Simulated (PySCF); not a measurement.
## Do core-level shifts follow atomic charges?

Species: C₂H₁₀O₂Si₃.
Z-matrix (Å and degrees, PBE0-D3(BJ)/def2-SVP geometry), rows numbered from 1:
```
C 
C   1  1.5010
O   2  1.2152  1  122.07
Si  2  1.9361  1  122.30  3  -179.78
O   4  1.6446  2  105.37  1  -179.64
Si  5  1.6781  4  141.40  2    -2.37
Si  6  2.3467  5  111.30  4   -67.28
H   1  1.0991  2  110.37  3     1.04
H   1  1.1026  2  109.89  3   122.59
H   1  1.1027  2  109.82  3  -120.35
H   4  1.4927  2  110.11  1   -59.47
H   4  1.4935  2  109.57  1    60.53
H   6  1.4920  5  111.64  4    59.73
H   6  1.4964  5  105.32  4   176.09
H   7  1.4932  6  112.82  5    55.20
H   7  1.4981  6  109.28  5   -65.30
H   7  1.4976  6  109.47  5   176.67
```

Binding energies: delta-SCF UKS SCAN, pcX-2 on the ionised atom, pcseg-1 elsewhere, spin-free X2C (PySCF). Charges: PBE0/pcSseg-1 ground-state density, for the ionised atom.

| atom | environment | Si 1s (eV) | Mulliken (e) | IAO (e) | Hirshfeld (e) | ESP (e) |
| --- | --- | --- | --- | --- | --- | --- |
| Si7 | SiH3 silicon | 1845.89 | +0.137 | +0.244 | +0.199 | +0.138 |
| Si6 | oxygen-bound silicon | 1846.79 | +0.614 | +0.720 | +0.304 | +0.431 |
| Si4 | oxygen-bound silicon | 1847.37 | +0.849 | +0.926 | +0.394 | +0.460 |

Problem. How well does each charge scheme correlate with the binding energies over these sites?

Solution. Mulliken: r = 1.00, slope 2.0 eV per e; Hirshfeld: r = 1.00, slope 7.6 eV per e; IAO: r = 1.00, slope 2.1 eV per e; ESP: r = 0.95, slope 4.0 eV per e. On 3 points no scheme stands out.

Problem. The point-charge model writes a binding energy as kq + V + constant, with V the potential of the other atoms' charges at the site. What does it give with the ESP charges?

Solution. V = Σ 14.40 eV Å × q/r over all other atoms: -1.26 eV at Si7, -4.49 eV at Si6, -3.78 eV at Si4. Fitting binding energy − V to q gives k = 13.1 eV per e and leaves an rms residual of 0.21 eV, against 0.19 eV for the fit on q alone. The model has no term for differences in relaxation between sites.

Isolated species at its PBE0-D3(BJ)/def2-SVP geometry (one conformer only).

Of two timed runs behind this (inputs of 17 atoms), the shorter needed 33 s of wall time and the longer 1.9 min, on one thread of Arm Neoverse V2. Among them: PBE0/pcSseg-1 NMR shielding, 33 s. The hosts were shared, so the times are rough.
